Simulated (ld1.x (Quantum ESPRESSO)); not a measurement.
# Logarithmic derivatives: Cu (Z = 29), TM semilocal

ld1.x (Quantum ESPRESSO) 7.5 input, shortened:

```
&input
   title='Cu', zed=29., rel=1, dft='PZ', iswitch=3,
   config='[Ar] 3d10 4s0.75 4p0.25'
 /
 &inputp
   pseudotype=1, tm=.true., lloc=0,
   nlcc=.true.
 /
3
4P  2  1   0.25   0.00  3.70  3.70  0.0
3D  3  2  10.00   0.00  0.65  0.65  0.0
4S  1  0   0.75   0.00  1.60  1.60  0.0
 &test
   configts(1)='3d10 4s0.75 4p0.25'
 /
```

The phase is arctan(r·u′/u) with u = r·R(r), unwrapped; energies in Ry, scanned from -2 to 5 Ry. A pole is an energy at which the radial function vanishes at the test radius. The pseudo phase is shifted by a multiple of π to meet the all-electron one at the reference energy, and phase errors are pseudo minus all-electron; the curves can meet again beyond the range given. Levels narrower than the energy grid can be missing from the lists of poles.

| channel | radius (bohr) | reference energy (Ry) | poles, all-electron | poles, pseudo | unbroken range about the reference energy with phases within 0.05 rad | phase error 1 Ry above the reference energy (rad) |
| --- | --- | --- | --- | --- | --- | --- |
| s | 4.01 | -0.39 | -0.15, 2.57 | -0.15, 2.41 | below 0.8 | -0.012 |
| p | 4.01 | -0.08 | 0.45, 3.25 | 0.44, 2.91 | below 1.1 | -0.019 |
| d | 4.01 | -0.43 | -0.42, 1.50, 4.52 | -0.42, 1.50, 4.53 | the whole range | +0.001 |

Phases in the s channel:

```json
{"E (Ry)": "-2.00", "all-electron": "1.376", "pseudo": "1.376"}
{"E (Ry)": "-1.76", "all-electron": "1.359", "pseudo": "1.359"}
{"E (Ry)": "-1.52", "all-electron": "1.337", "pseudo": "1.337"}
{"E (Ry)": "-1.28", "all-electron": "1.304", "pseudo": "1.304"}
{"E (Ry)": "-1.04", "all-electron": "1.249", "pseudo": "1.249"}
{"E (Ry)": "-0.80", "all-electron": "1.129", "pseudo": "1.129"}
{"E (Ry)": "-0.56", "all-electron": "0.571", "pseudo": "0.570"}
{"E (Ry)": "-0.32", "all-electron": "-1.309", "pseudo": "-1.309"}
{"E (Ry)": "-0.08", "all-electron": "-1.621", "pseudo": "-1.622"}
{"E (Ry)": "0.16", "all-electron": "-1.745", "pseudo": "-1.746"}
{"E (Ry)": "0.40", "all-electron": "-1.859", "pseudo": "-1.864"}
{"E (Ry)": "0.64", "all-electron": "-2.041", "pseudo": "-2.055"}
{"E (Ry)": "0.88", "all-electron": "-2.507", "pseudo": "-2.575"}
{"E (Ry)": "1.12", "all-electron": "-3.658", "pseudo": "-3.772"}
{"E (Ry)": "1.36", "all-electron": "-4.271", "pseudo": "-4.318"}
{"E (Ry)": "1.60", "all-electron": "-4.477", "pseudo": "-4.505"}
{"E (Ry)": "1.84", "all-electron": "-4.575", "pseudo": "-4.597"}
{"E (Ry)": "2.08", "all-electron": "-4.635", "pseudo": "-4.655"}
{"E (Ry)": "2.32", "all-electron": "-4.677", "pseudo": "-4.699"}
{"E (Ry)": "2.56", "all-electron": "-4.711", "pseudo": "-4.736"}
{"E (Ry)": "2.80", "all-electron": "-4.741", "pseudo": "-4.773"}
{"E (Ry)": "3.04", "all-electron": "-4.770", "pseudo": "-4.816"}
{"E (Ry)": "3.28", "all-electron": "-4.801", "pseudo": "-4.876"}
{"E (Ry)": "3.52", "all-electron": "-4.839", "pseudo": "-4.990"}
{"E (Ry)": "3.76", "all-electron": "-4.890", "pseudo": "-5.350"}
{"E (Ry)": "4.00", "all-electron": "-4.974", "pseudo": "-6.959"}
{"E (Ry)": "4.24", "all-electron": "-5.151", "pseudo": "-7.555"}
{"E (Ry)": "4.48", "all-electron": "-5.727", "pseudo": "-7.700"}
{"E (Ry)": "4.72", "all-electron": "-7.016", "pseudo": "-7.768"}
{"E (Ry)": "4.96", "all-electron": "-7.476", "pseudo": "-7.810"}
```

Cost: the calculation behind this took 1.6 s on one thread (processor not recorded).
